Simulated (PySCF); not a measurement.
Quadrupolar nuclei of `CC#Cc1cccs1` in NMR

Compound: C7H6S.
Structure used (PBE0-D3(BJ)/def2-SVP), in Å, numbered top down from 1:
```xyz
14
C7H6S angstrom
C     -3.484   -0.103    0.099
C     -2.034   -0.044    0.079
C     -0.819    0.003    0.061
C      0.593    0.065    0.049
C      1.478   -0.508   -0.845
C      2.834   -0.229   -0.537
C      2.969    0.550    0.584
S      1.452    0.950    1.273
H     -3.841   -1.143    0.158
H     -3.915    0.350   -0.808
H     -3.886    0.440    0.969
H      1.143   -1.107   -1.691
H      3.680   -0.590   -1.122
H      3.889    0.911    1.042
```

Computed at PBE0/pcSseg-1 (PySCF, non-relativistic):

```
atom            environment  nucleus  spin I    Q (b)  CQ = χzz (MHz)      η
  S8  thiophene-type sulfur      33S     3/2  -0.0678         -29.713  0.582
```

Problem. Recover the principal values of the field gradient from CQ = 234.96 MHz × Q × Vzz, η = (Vxx − Vyy)/Vzz and a zero trace.

Solution. Vxx = −Vzz(1 − η)/2 and Vyy = −Vzz(1 + η)/2, in au:

| atom | Vxx (au) | Vyy (au) | Vzz (au) | Vzz (10²¹ V/m²) |
| --- | --- | --- | --- | --- |
| S8 | -0.390 | -1.476 | 1.865 | 18.12 |

Problem. At 11.75 T, set νQ = 3|CQ|/[2I(2I − 1)] beside the Larmor frequency (|g| × 7.62259 MHz/T × B; g(33S) = 0.42921), and give PQ = |CQ|√(1 + η²/3).

Solution. 
```csv
atom,PQ (MHz),νQ (MHz),ν0 (MHz),νQ/ν0
S8,31.35,14.86,38.44,0.386
```

For S8: PQ = 29.71 × 1.0550, νQ = 29.71 × 0.5000, ν0 = 3.2717 MHz/T × 11.75 T.

For S8 νQ isn't small against ν0, so the high-field expansions of solid-state NMR fail there at this field.

Problem. Take a correlation time of 4 ps, isotropic tumbling and extreme narrowing. What quadrupolar relaxation rates and linewidths follow?

Solution. Rate = (3π²/10) PQ² τc (2I + 3)/[I²(2I − 1)], the same for T1 and T2; width = rate/π.

```
     site  spin factor (2I + 3)/[I²(2I − 1)]  1/T1 (s⁻¹)  T1 (ms)  linewidth (Hz)
33S at S8                              1.333       15500   0.0644            4940
```

Solvent, lattice and vibrations would change these gradients. Isolated species at its PBE0-D3(BJ)/def2-SVP geometry, gas phase. With so small a basis the couplings can be 20 % off.

The run behind these numbers computed NMR shieldings as well. Time: 29 s wall. Hardware: one thread, x86-64 server, no GPU (shared host).
